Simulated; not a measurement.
Values are calculated unless marked as measured or tabulated.
How relativity changes the ionisation of the americium ion Am+ ([Rn] 5f7 7s1) to Am2+ ([Rn] 5f7). Spin-unpolarised spherical Kohn-Sham, BLYP, point nucleus unless stated (finite: rms radius 5.9048 fm), a radial shooting solver on a logarithmic mesh with Libxc functionals. A level marked "c x" has the speed of light scaled by that factor and shares open shells by 2j + 1; other Dirac levels either fill j = l - 1/2 first or share by 2j + 1.

| level | E(Am+) (hartree) | E(Am2+) (hartree) | IE (eV) | HOMO | <r> HOMO (bohr) |
|---|---|---|---|---|---|
| non-rel. | -27700.8361 | -27700.4651 | 10.096 | 7s | 4.305 |
| scalar-rel. | -30391.5088 | -30391.0680 | 11.994 | 5f | 1.349 |
| scalar-rel., finite nucleus | -30367.1555 | -30366.7154 | 11.976 | 5f | 1.349 |
| Dirac, 2j+1 shares | -30522.0503 | -30521.6092 | 12.002 | 5f7/2 | 1.383 |
| Dirac, low j first | -30522.1771 | -30521.7374 | 11.965 | 5f7/2 | 1.397 |
| Dirac, 2j+1 shares, finite nucleus | -30497.1555 | -30496.7151 | 11.984 | 5f7/2 | 1.383 |
| Dirac, c x 2 | -28267.4988 | -28267.1158 | 10.424 | 7s1/2 | 4.185 |
| Dirac, c x 5 | -27787.1911 | -27786.8183 | 10.144 | 7s1/2 | 4.287 |
| Dirac, c x 100 | -27701.0501 | -27700.6790 | 10.096 | 7s1/2 | 4.305 |

NIST Atomic Spectra Database: 11.7 eV (semi-empirical). The relativistic part of the total energy of Am+ is -2796 hartree (Dirac, 2j+1 shares, finite nucleus), 10 % of the non-relativistic value. Spin polarisation and multiplet splitting of open shells are left out at every level.

Beside tabulated values, note that relativity, absent from the non-relativistic runs, is large for the heavy elements, and spin-unpolarised runs miss the spin-polarisation part of the exchange energy of open shells, and scalar-relativistic runs lack spin-orbit coupling.

Timing: 18 timed runs behind this needed 0.13 to 0.23 s of wall time each (median 0.2 s), on one thread (processor not recorded).
